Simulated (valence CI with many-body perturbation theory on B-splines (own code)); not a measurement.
# E1 transitions of Es18+

Method: configuration interaction combined with many-body perturbation theory (CI+MBPT): three valence electrons over a frozen Dirac-Fock core [Xe] 4f14 5d10, radial functions for each j: 7 s, 7 p, 7 d, 7 f, 4 g, 2 h, with the one-electron correlation potential Σ1 (screened to all orders), the two-electron term Σ2, the three-electron term Σ3, Breit, model QED; selected single and double excitations, second order for the rest, scaled by the run's own slope (own B-spline code, finite nucleus).

No measured levels were compared; by estimate terms of the open shell hold to a few per cent of their energy, and close levels can change places; configurations with another count of f electrons can be misplaced by thousands of cm⁻¹.

Lines 201 to 250 of 535 in falling wavelength, among levels below 107.45 eV, chosen from the strongest by gf and those to the six lowest levels. Wavelengths and rates use the calculated energies, so an error of 4000 cm⁻¹ moves a line at 35.22 nm by 1.4 % and its rate by three times that or more. Electric multipoles are in the length gauge, E1 and E2 with the static RPA response of the core. Weak lines are less certain than strong ones. Lines between different terms over intervals too small for the method are left out, as are lines whose strength nearly cancels. Where a level lies close to another of its J and parity, the split of strength between their lines is uncertain. The highest levels of a list are the least certain.

Levels are named by their leading jj configuration (3d3/2^4 stands for four electrons in 3d with j = 3/2), which in mixed levels can hold well under half, so a name can repeat and another be missing. Letters in brackets count levels of one name in rising energy.

| λ vac (nm) | Upper | Lower | A (s⁻¹) | log gf | Branch % |
| --- | --- | --- | --- | --- | --- |
| 35.22 | (5f7/2^3) J=11/2 | (5f5/2^2 6s) J=9/2 | 2.39e+07 | -2.27 | 3.2 |
| 35.22 | (5f5/2 5f7/2 6p1/2) J=9/2 [b] | (5f5/2^2 6s) J=9/2 | 1.23e+08 | -1.64 | 2.0 |
| 35.17 | (5f5/2 6p1/2 6p3/2) J=9/2 | (5f5/2 6s 6p3/2) J=7/2 [a] | 5.63e+08 | -0.98 | 1.2 |
| 35.05 | (5f7/2^2 6p1/2) J=13/2 | (5f7/2^2 6s) J=13/2 | 4.65e+08 | -0.92 | 5.6 |
| 34.97 | (5f7/2^2 6p3/2) J=5/2 [b] | (5f5/2 6s 6p3/2) J=7/2 [a] | 1.18e+09 | -0.89 | 2.0 |
| 34.59 | (5f5/2 5f7/2^2) J=7/2 [c] | (5f5/2^2 6s) J=9/2 | 1.45e+08 | -1.68 | 23.6 |
| 34.45 | (5f5/2 5f7/2 6p1/2) J=9/2 [b] | (5f5/2^2 6s) J=7/2 | 9.45e+07 | -1.77 | 1.5 |
| 34.40 | (5f5/2 6p1/2 6p3/2) J=1/2 | (5f5/2 6s 6p3/2) J=3/2 [a] | 3.87e+09 | -0.86 | 8.0 |
| 34.28 | (5f5/2 5f7/2^2) J=9/2 [d] | (5f5/2^2 6s) J=9/2 | 8.31e+07 | -1.83 | 3.5 |
| 34.14 | (5f5/2 6p1/2 6p3/2) J=3/2 [b] | (5f5/2 6s 6p3/2) J=5/2 [a] | 1.70e+09 | -0.93 | 3.4 |
| 33.89 | (5f7/2^2 6p1/2) J=11/2 | (5f5/2^2 6s) J=9/2 | 4.32e+07 | -2.05 | 0.6 |
| 33.84 | (5f5/2 5f7/2^2) J=7/2 [c] | (5f5/2^2 6s) J=7/2 | 7.75e+07 | -1.97 | 12.6 |
| 33.71 | (5f7/2 6p1/2^2) J=7/2 | (5f7/2 6s 6p1/2) J=7/2 [a] | 1.22e+09 | -0.78 | 6.1 |
| 33.56 | (5f5/2 5f7/2^2) J=9/2 [d] | (5f5/2^2 6s) J=7/2 | 2.29e+07 | -2.41 | 1.0 |
| 33.46 | (6p1/2^2 6p3/2) J=3/2 | (5f7/2 6s 6p3/2) J=5/2 [b] | 2.09e+09 | -0.85 | 3.5 |
| 33.42 | (5f5/2 5f7/2 6p1/2) J=5/2 [b] | (5f5/2^2 6s) J=3/2 | 9.28e+07 | -2.03 | 1.2 |
| 33.36 | (5f5/2 5f7/2 6p1/2) J=7/2 [c] | (5f5/2^2 6s) J=7/2 | 2.21e+07 | -2.53 | 0.5 |
| 32.43 | (6p1/2^2 6p3/2) J=3/2 | (6s 6p1/2 6p3/2) J=3/2 [a] | 2.46e+09 | -0.81 | 4.1 |
| 31.92 | (5f5/2 5f7/2 6p1/2) J=11/2 [b] | (5f5/2^2 6s) J=9/2 | 2.65e+07 | -2.31 | 0.3 |
| 28.19 | (5f5/2 6s 6d3/2) J=7/2 | (5f5/2 6s 6p3/2) J=7/2 [b] | 3.01e+09 | -0.54 | 1.6 |
| 28.12 | (5f5/2 6s 6d3/2) J=5/2 | (5f5/2 6s 6p3/2) J=7/2 [b] | 1.54e+09 | -0.96 | 0.6 |
| 25.81 | (5f5/2 6s 6d3/2) J=3/2 | (5f5/2 6s 6p3/2) J=1/2 | 2.78e+09 | -0.95 | 1.2 |
| 23.80 | (5f5/2 6s 6p3/2) J=3/2 [a] | (6s^2 6p1/2) J=1/2 | 2.45e+08 | -2.08 | 14.2 |
| 22.92 | (6s^2 6d5/2) J=5/2 | (6s^2 6p3/2) J=3/2 | 4.74e+10 | 0.35 | 36.5 |
| 22.53 | (5f5/2 6s 6p3/2) J=7/2 [a] | (5f7/2 6s^2) J=7/2 | 8.65e+08 | -1.28 | 85.1 |
| 22.05 | (5f7/2 6s 6p3/2) J=3/2 | (6s^2 6p1/2) J=1/2 | 3.49e+09 | -0.99 | 8.5 |
| 22.03 | (5f5/2^2 6p3/2) J=7/2 [a] | (5f5/2 5f7/2 6s) J=5/2 [a] | 1.72e+09 | -1.00 | 2.9 |
| 21.86 | (5f5/2^2 6p3/2) J=9/2 | (5f5/2 5f7/2 6s) J=9/2 [b] | 3.70e+09 | -0.58 | 6.3 |
| 21.79 | (5f5/2 5f7/2 6p3/2) J=9/2 [a] | (5f7/2^2 6s) J=9/2 | 1.38e+09 | -1.01 | 2.3 |
| 21.76 | (5f5/2 6p1/2 6p3/2) J=7/2 [a] | (5f7/2 6s 6p1/2) J=7/2 [b] | 1.70e+09 | -1.01 | 2.9 |
| 21.66 | (5f7/2^2 6p3/2) J=11/2 [b] | (5f7/2 6s 6p1/2) J=9/2 | 1.44e+09 | -0.91 | 2.4 |
| 21.59 | (5f7/2^2 6p3/2) J=5/2 [a] | (5f7/2^2 6s) J=3/2 | 4.55e+09 | -0.72 | 7.6 |
| 21.57 | (5f5/2 5f7/2 6p3/2) J=11/2 [a] | (5f5/2 5f7/2 6s) J=11/2 [b] | 8.05e+09 | -0.17 | 13.9 |
| 21.56 | (5f5/2 5f7/2 6p3/2) J=9/2 [c] | (5f7/2^2 6s) J=7/2 | 1.37e+09 | -1.02 | 2.4 |
| 21.51 | (5f5/2 5f7/2 6p3/2) J=5/2 [b] | (5f7/2^2 6s) J=7/2 | 2.41e+09 | -1.00 | 4.2 |
| 21.45 | (5f5/2 6s 6p3/2) J=3/2 [b] | (6s^2 6p1/2) J=1/2 | 2.66e+08 | -2.13 | 0.5 |
| 21.39 | (5f5/2 6s 6p3/2) J=7/2 [a] | (5f5/2 6s^2) J=5/2 | 1.52e+08 | -2.08 | 14.9 |
| 21.38 | (5f7/2^2 6p3/2) J=9/2 [c] | (5f7/2 6s 6p1/2) J=7/2 [b] | 1.80e+09 | -0.91 | 3.1 |
| 21.34 | (5f7/2^2 6p3/2) J=1/2 | (5f7/2^2 6s) J=3/2 | 1.40e+10 | -0.72 | 23.3 |
| 21.32 | (5f5/2 6s 6p3/2) J=5/2 [a] | (5f5/2 6s^2) J=5/2 | 2.67e+09 | -0.96 | 99.6 |
| 21.18 | (5f7/2 6s 6p3/2) J=7/2 [a] | (5f7/2 6s^2) J=7/2 | 1.73e+09 | -1.03 | 73.2 |
| 21.18 | (5f5/2 6s 6p3/2) J=5/2 [b] | (5f7/2 6s^2) J=7/2 | 2.24e+09 | -1.04 | 4.5 |
| 21.15 | (5f5/2 5f7/2 6p3/2) J=11/2 [c] | (5f5/2 5f7/2 6s) J=13/2 | 1.40e+09 | -0.95 | 2.3 |
| 21.14 | (5f5/2^2 6p3/2) J=7/2 [b] | (5f5/2 5f7/2 6s) J=5/2 [a] | 4.10e+09 | -0.66 | 6.9 |
| 21.11 | (5f5/2 6p1/2 6p3/2) J=5/2 [b] | (5f7/2 6s 6p1/2) J=5/2 | 4.02e+09 | -0.79 | 8.4 |
| 21.09 | (5f5/2 5f7/2 6p3/2) J=9/2 [c] | (5f7/2^2 6s) J=9/2 | 1.92e+09 | -0.89 | 3.3 |
| 21.08 | (5f5/2 6s 6p3/2) J=3/2 [a] | (5f5/2 6s^2) J=5/2 | 1.47e+09 | -1.41 | 85.7 |
| 21.08 | (5f5/2 5f7/2 6p3/2) J=13/2 [b] | (5f5/2 5f7/2 6s) J=13/2 | 4.05e+09 | -0.42 | 6.9 |
| 21.07 | (5f7/2^2 6p3/2) J=9/2 [a] | (5f7/2^2 6s) J=11/2 | 5.60e+09 | -0.43 | 9.4 |
| 21.06 | (5f5/2 5f7/2 6p3/2) J=5/2 [b] | (5f5/2 5f7/2 6s) J=3/2 [b] | 3.13e+09 | -0.90 | 5.5 |

Question: How does gf follow from A for the line at 21.39 nm?

Answer: gf = 1.4992 × (2J+1)_upper × A / σ², with σ = 467460 cm⁻¹ and 2J+1 = 8: gf = 0.00832.

The calculation behind this took 2.2 min of wall time on one thread of Intel Xeon at 2.3 GHz. The host was shared with other jobs, which can slow a run.
